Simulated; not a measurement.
The numbers below are computed, except where a source is named.
The erbium ion Er3+, configuration [Kr] 4d10 4f11 5s2 5p5 6s1 (not the ground configuration). Code: a radial shooting solver on a logarithmic mesh with Libxc functionals. Model: non-relativistic Kohn-Sham, Tao-Mo meta-GGA, spin-polarised, spherical densities, point nucleus; open shells are filled with parallel spins first (spin-orbit coupling, left out, can overturn this in heavy ions); meta-GGA in the generalised Kohn-Sham scheme; relativity is left out, which matters for an element this heavy.

Radial electron density D(r) = 4 pi r^2 rho(r):

| r (bohr) | D(r) (e/bohr) | spin D(r) |
|---|---|---|
| 0.001823 | 7.317 | 0.000532 |
| 0.002106 | 9.392 | 0.000683 |
| 0.002451 | 12.14 | 0.000885 |
| 0.002854 | 15.58 | 0.00114 |
| 0.003322 | 19.82 | 0.00145 |
| 0.003836 | 24.65 | 0.00181 |
| 0.004466 | 30.68 | 0.00227 |
| 0.005199 | 37.65 | 0.00280 |
| 0.006053 | 45.47 | 0.00343 |
| 0.006991 | 53.45 | 0.00411 |
| 0.008138 | 62.11 | 0.00493 |
| 0.009474 | 70.45 | 0.00587 |
| 0.01103 | 77.77 | 0.00697 |
| 0.01274 | 83.06 | 0.00826 |
| 0.01483 | 86.29 | 0.0100 |
| 0.01726 | 86.80 | 0.0126 |
| 0.0201 | 84.89 | 0.0162 |
| 0.0234 | 81.66 | 0.0215 |
| 0.02702 | 79.03 | 0.0283 |
| 0.03145 | 78.83 | 0.0372 |
| 0.03662 | 82.96 | 0.0470 |
| 0.04263 | 91.76 | 0.0553 |
| 0.04923 | 102.7 | 0.0586 |
| 0.05731 | 113.4 | 0.0537 |
| 0.06672 | 118.7 | 0.0393 |
| 0.07768 | 116.1 | 0.0210 |
| 0.08971 | 107.6 | 0.0143 |
| 0.1044 | 97.81 | 0.0409 |
| 0.1216 | 93.65 | 0.126 |
| 0.1415 | 97.70 | 0.282 |
| 0.1635 | 104.7 | 0.496 |
| 0.1903 | 106.0 | 0.794 |
| 0.2215 | 94.70 | 1.20 |
| 0.2579 | 74.14 | 1.79 |
| 0.2978 | 56.79 | 2.55 |
| 0.3467 | 50.16 | 3.46 |
| 0.4037 | 54.56 | 4.23 |
| 0.4699 | 59.88 | 4.55 |
| 0.5471 | 57.08 | 4.32 |
| 0.6318 | 46.42 | 3.79 |
| 0.7355 | 32.54 | 3.19 |
| 0.8562 | 21.70 | 2.77 |
| 0.9968 | 15.48 | 2.46 |
| 1.151 | 12.22 | 2.11 |
| 1.34 | 9.454 | 1.60 |
| 1.56 | 6.549 | 1.07 |
| 1.816 | 3.910 | 0.677 |
| 2.098 | 2.152 | 0.527 |
| 2.442 | 1.154 | 0.523 |
| 2.843 | 0.7109 | 0.520 |
| 3.309 | 0.4625 | 0.419 |
| 3.822 | 0.2731 | 0.265 |
| 4.45 | 0.1225 | 0.122 |
| 5.18 | 0.03992 | 0.0398 |
| 6.03 | 0.008999 | 0.00900 |
| 6.964 | 0.001498 | 0.00150 |
| 8.108 | 0.0001433 | 0.000143 |

D(r) has 4 maxima, at r = 0.0165, 0.0683, 0.180, 0.485 bohr, and minima at 0.0295, 0.122, 0.347 bohr, inside which lie 1.96, 11.45, 29.80 electrons.

Time and hardware: the calculation behind this took 0.2 s of wall time on one thread (processor not recorded).
